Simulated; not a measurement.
Two structures of CH₅ClF₂Si, singlet, reached by relaxing down either side of one saddle point (PBE0-D4/def2-TZVP). Energies are electronic, without zero-point energy. Computed with an electronic-structure code (basis: def2-TZVPP and def2-QZVPP); correlated methods freeze the cores. Extrapolation: Hartree–Fock as exp(−7.88 √X), correlation as X^−2.97. First:

```json
{"atom": "Si1", "x (Å)": "-1.2632", "y (Å)": "1.1335", "z (Å)": "-1.0519"}
{"atom": "Cl2", "x (Å)": "-0.2947", "y (Å)": "2.4053", "z (Å)": "0.1793"}
{"atom": "F3", "x (Å)": "-0.2108", "y (Å)": "0.3977", "z (Å)": "-1.9675"}
{"atom": "F4", "x (Å)": "-2.0010", "y (Å)": "0.0388", "z (Å)": "-0.1891"}
{"atom": "H5", "x (Å)": "-2.2364", "y (Å)": "1.8390", "z (Å)": "-1.8892"}
{"atom": "H6", "x (Å)": "1.4507", "y (Å)": "-0.2345", "z (Å)": "1.4969"}
{"atom": "C7", "x (Å)": "1.2010", "y (Å)": "-1.1627", "z (Å)": "0.9835"}
{"atom": "H8", "x (Å)": "1.4214", "y (Å)": "-1.0612", "z (Å)": "-0.0789"}
{"atom": "H9", "x (Å)": "1.7918", "y (Å)": "-1.9782", "z (Å)": "1.3999"}
{"atom": "H10", "x (Å)": "0.1411", "y (Å)": "-1.3778", "z (Å)": "1.1169"}
```

Second:

| atom | x (Å) | y (Å) | z (Å) |
| --- | --- | --- | --- |
| Si1 | -0.5790 | -0.1051 | -1.0003 |
| Cl2 | 0.2298 | 1.8877 | 2.6584 |
| F3 | -1.6862 | -1.1997 | -1.3145 |
| F4 | -1.2986 | 1.0043 | -0.0928 |
| H5 | -0.2161 | 0.5519 | -2.2709 |
| H6 | -0.5820 | 1.7120 | 1.6783 |
| C7 | 0.8137 | -0.8469 | -0.0619 |
| H8 | 1.3100 | -1.6152 | -0.6599 |
| H9 | 1.5503 | -0.0835 | 0.1998 |
| H10 | 0.4580 | -1.3055 | 0.8636 |

(1) Which bonds change from the first to the second?

(2) Give the saddle point's structure and its height above each. (To be estimated.)

No T1 diagnostic of these runs exceeds 0.012.

## Answers

(1) SiHClF₂ ([F][SiH]([F])[Cl]) + CH₄ → CH₄F₂Si ([CH3][SiH]([F])[F]) + HCl; bonds formed: Si1–C7, Cl2–H6; bonds broken: Si1–Cl2, H6–C7.

(2) The calculation gives: 65.39 kcal/mol above the first and 44.34 kcal/mol above the second (CCSD(T) at an estimated basis limit (MP2 extrapolated from triple and quadruple zeta, plus CCSD(T) − MP2 in triple zeta)).
Si1  (-0.716, 0.363, -0.600)
Cl2  (-0.075, 2.070, 1.050)
F3  (-0.864, -0.896, -1.591)
F4  (-2.108, 0.273, 0.141)
H5  (-0.354, 1.401, -1.560)
H6  (0.467, 0.493, 0.744)
C7  (0.754, -0.703, 0.394)
H8  (1.397, -0.890, -0.463)
H9  (1.400, -0.566, 1.271)
H10  (0.098, -1.545, 0.614)
(Å)

Labels in which every atom is bracketed show which atoms are joined, not bond orders.

For scale, one of the runs: CCSD(T)/def2-TZVPP, 247 basis functions, launched by `dft run in.yaml --threads 8 --pin off --events-out ev --progress --plain --max-ram 19148MiB`. Time: 21 s of wall clock on 8 CPU threads of an Intel Xeon 6975P-C; the host was shared. Peak host memory: 5.7 GiB.
